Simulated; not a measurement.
Isolated molecules relaxed with PBE0-D4/def2-TZVP; ΔE leaves out vibrations. CBS: MP2 limit from def2 TZ/QZ plus the TZ coupled-cluster correction, frozen cores. This one scheme is used for every species. def2 core potentials past Kr. For I outer-core shells are correlated without core-valence functions, which leaves a few kJ/mol of doubt a bond. One conformer a species, not always the lowest.

Consider the formal exchange of groups at the Si–I bond: `O[SiH](I)CF` + CH₄ → `C[SiH](O)CF` + HI.

```
             level  ΔE (kJ/mol)
SCS-MP2/def2-TZVPP         94.7
SCS-MP2/def2-QZVPP         99.1
```

**Question.** What does CCSD(T)/CBS give? (Best estimate.)

**Answer.** The calculation gave: +96.7 kJ/mol. The listed levels differ from it by -2.0, 2.4 kJ/mol.

Largest T1 diagnostic among the species: 0.011.

The D4 term adds +3.1 kJ/mol with B3LYP and +1.5 kJ/mol with PBE0; it sums over pairs of atoms, weighted by their polarisabilities, and B3LYP, whose exchange is more repulsive, gets the larger term.

B3LYP here is the variant with VWN-RPA as its local correlation; programs differ in this.

CCSD(T)/CBS has its own doubt, a few kJ/mol and more with outer-core shells, so smaller differences from it don't rank the levels.

Wall-clock times of runs on species here (2 to 12 atoms): PBE0-D4/def2-TZVPP single point (4 runs), 0.25 to 3.4 s each; CCSD(T)/def2-TZVPP single point (4 runs), 0.55 s to 3.3 min each. They ran on 2 to 4 threads of Arm Neoverse V2 or Intel Xeon Platinum 8259CL (where recorded). Some hosts were shared, so the times are rough. The program was a development build.
